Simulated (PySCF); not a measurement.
**Basis set benchmark on one molecule**

Molecule: SMILES C1=NC=CC=C1F, C$_{5}$H$_{4}$FN.

Bonds (- single, = double, # triple, : aromatic): F1-C2 1.329 Å, C2:C3 1.388 Å, C3:C4 1.392 Å, C4:C5 1.395 Å, C5:N6 1.331 Å, N6:C7 1.327 Å, C7:C2 1.393 Å. C3 carries H8; C4 carries H9; C5 carries H10; C7 carries H11.

Geometry PBE0-D3(BJ)/def2-SVP throughout; GIAO in PySCF, gas phase, one conformer, non-relativistic; equivalent atoms averaged; functional PBE0.

Reference values (estimated from measurements, as parent shift plus tabulated substituent increments; solution, not stated per compound (mostly CDCl3 or CCl4); Pretsch, Buehlmann, Badertscher, Structure Determination of Organic Compounds, 4th ed. (2009)): δ(C7) = 138.3 ppm, δ(C2) = 159.8 ppm, δ(C3) = 122.7 ppm, δ(C4) = 124.5 ppm, δ(C5) = 145.9 ppm, δ(H11) = 8.54 ppm, δ(H8) = 7.41 ppm, δ(H9) = 7.29 ppm. Computed shifts are taken against TMS, calculated as an isolated molecule at each level.

Question: How do the basis sets STO-3G, pcSseg-0, 6-31G, 6-31G*, cc-pVDZ, def2-SVP, pcSseg-1, aug-cc-pVDZ, 6-311+G(2d,p), def2-TZVP, cc-pVTZ, IGLO-III, pcSseg-2 perform against the reference? Times are CPU seconds on shared hosts with different chips, so compare them loosely.

Answer: 
```tsv
basis set	functions	C7	C2	C3	C4	C5	H11	H8	H9	mean abs. error C	mean abs. error H	core-s
STO-3G	39	114.8	125.5	105.2	108.2	116.5	8.53	6.95	7.13	24.2	0.21	3.4
pcSseg-0	71	153.6	176.0	133.2	134.5	158.5	9.04	7.23	7.43	12.9	0.27	5.1
6-31G	71	135.6	155.8	119.0	121.1	140.6	8.80	7.20	7.47	3.8	0.22	7.4
6-31G*	106	133.1	152.5	116.4	118.7	138.2	8.42	7.00	7.14	6.5	0.23	11
cc-pVDZ	118	137.4	159.2	120.9	124.2	143.2	8.53	7.11	7.11	1.3	0.16	9.5
def2-SVP	118	136.6	158.6	119.7	122.1	142.3	8.38	7.09	7.06	2.4	0.24	8.2
pcSseg-1	139	144.3	166.4	127.0	129.1	150.7	8.70	7.37	7.25	5.3	0.08	18
aug-cc-pVDZ	197	138.2	157.8	120.2	122.4	144.3	8.81	7.48	7.48	1.7	0.18	18
6-311+G(2d,p)	213	142.5	164.5	125.3	126.7	148.9	8.75	7.41	7.38	3.3	0.10	33
def2-TZVP	241	143.7	167.0	126.5	128.4	150.2	8.70	7.36	7.38	4.9	0.10	26
cc-pVTZ	266	142.6	165.4	125.3	127.8	149.1	8.66	7.35	7.37	3.8	0.09	29
IGLO-III	285	147.3	170.3	129.6	131.6	153.8	8.76	7.42	7.37	8.3	0.10	29
pcSseg-2	308	148.5	171.5	130.7	132.8	155.1	8.76	7.43	7.39	9.5	0.11	40
```

For 13C the closest is cc-pVDZ (1.3 ppm) and the furthest STO-3G (24.2 ppm).

For 1H the closest is pcSseg-1 (0.08 ppm, with cc-pVTZ, def2-TZVP, 6-311+G(2d,p), IGLO-III practically level) and the furthest pcSseg-0 (0.27 ppm). Where a smaller basis beats a larger one, errors probably cancel; the largest sets show where the functional converges. One molecule is a small sample, and vibrational and solvent effects are absent from the calculation.

A small basis that lands close on one nucleus may do so by chance; judge by the trend and by all nuclei.
